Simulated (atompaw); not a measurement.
## PBE PAW (atompaw) dataset for Ta, scalar-relativistic all-electron reference.

Ta (Z = 73), PAW, made with atompaw 4.2.0.5 (PBE, scalar-relativistic). Core [Kr] 4d10 4f14 5s2, reference 5p6 5d3 6s1.5 6p0.5. Waves: 6s (bound): rc 2.55 bohr; 6s channel at 2.2 Ry: rc 2.55 bohr; 5p (bound): rc 1.90 bohr; 6p (bound): rc 2.55 bohr; 5d (bound): rc 2.55 bohr; 5d channel at 0.3 Ry: rc 1.95 bohr. Local part: ultrasoft scheme with l = 3 at 0.5 Ry, radius 2.10 bohr. Core correction: smooth core density matched at 1.35 bohr. Augmentation charge: besselshape compensation charge, radius 2.10 bohr; PAW radius 2.55 bohr; waves and projectors: custom rrkj vanderbiltortho.

All-electron outer shells of the reference configuration (PBE, scalar-relativistic, ld1.x):

```tsv
shell	level (eV)	outermost node (bohr)	outermost maximum (bohr)
5s	-73.79	0.54	0.98
5p	-40.18	0.58	1.13
4f	-25.49	–	0.44
6s	-5.95	1.32	2.74
5d	-4.26	0.65	1.58
6p	-1.77	1.59	3.80
```

What the tests gave:

| Quantity | Value |
| --- | --- |
| Cutoffs needed | 25 Ry and 40 Ry (the cutoffs (Ry, on a coarse ladder) from which the occupation-weighted sum of valence levels, in a spherical-Bessel basis at the reference potential, stays within 10 and 1 mRy of its value at 400 Ry) |
| Ghost test | no extra level below or beside the all-electron valence levels (s, p, d, f tested) (spherical-Bessel basis up to 400 Ry, 20 bohr box) |
| Lowest eigenvalue of the overlap operator | 0.15 (d channel) |
| Overlap eigenvalues printed by atompaw (projector basis) | 0.00738, 0.0233, 0.576, 30, 106, 244 |
| Share of each valence orbital outside the PAW sphere | 6s 71 %, 5p 1 %, 6p 93 %, 5d 30 % |

Generation and tests took about 30 s on one core of a shared server CPU.
